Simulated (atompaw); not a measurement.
What one change does to a pseudopotential (radium (Ra), PAW (atompaw))

Ra (Z = 88), PAW, made with atompaw 4.2.0.5 (PBE, scalar-relativistic). Core [Xe] 4f14 5d10, reference 6s2 6p6 6d0 7s0 7p0 (charge +2). Waves: 6s (bound): rc 2.75 bohr; 7s (bound, empty): rc 3.00 bohr; 6p (bound): rc 3.00 bohr; 7p (bound, empty): rc 3.00 bohr; 6d (bound, empty): rc 3.00 bohr; 6d channel at 3.8 Ry: rc 3.00 bohr. Local part: bessel scheme, radius 2.05 bohr. Core correction: smooth core density matched at 3.00 bohr. Augmentation charge: sinc compensation charge, radius 2.20 bohr; PAW radius 3.00 bohr; waves and projectors: custom rrkj gramschmidtortho.

Change: all radii scaled by about 1.28 (s 3.52, p 3.84, d 3.84 bohr); local potential bessel scheme, radius 2.62 bohr; augmentation sinc compensation charge, radius 2.82 bohr; PAW radius 3.84 bohr; waves and projectors: custom rrkj gramschmidtortho; core correction smooth core density matched at 3.84 bohr.

Cutoffs: the cutoffs (Ry, on a coarse ladder) from which the occupation-weighted sum of valence levels, in a spherical-Bessel basis at the reference potential, stays within 10 and 1 mRy of its value at 400 Ry; they do not see the model core or the augmentation charge, which bear on the density cutoff.

Task: What does the change do?

Result: The potential gets softer (8 Ry and 15 Ry → 6 Ry and 10 Ry); a bound ghost appears in s, which as a rule spoils a file. A larger radius leaves more room for a smooth pseudo-wave, so fewer plane waves are needed.

```csv
quantity,base,changed
"cutoff, loose",8 Ry,6 Ry
"cutoff, tight",15 Ry,10 Ry
bound ghosts,none,s
lowest overlap eigenvalue by channel,"s 0.06, p 0.07, d 0.87","s 0.42, p 0.69, d 0.86"
```

 A true bound ghost makes a file unfit for plane-wave use even where its test errors are small: the radial tests pick states by their node count and pass the ghost by. The cutoffs see the waves, projectors and local potential, not the compensation charge or the core.

Timing: of two timed runs behind this, the shorter took 6.5 s of wall time and the longer 6.6 s, on one thread (processor not recorded).
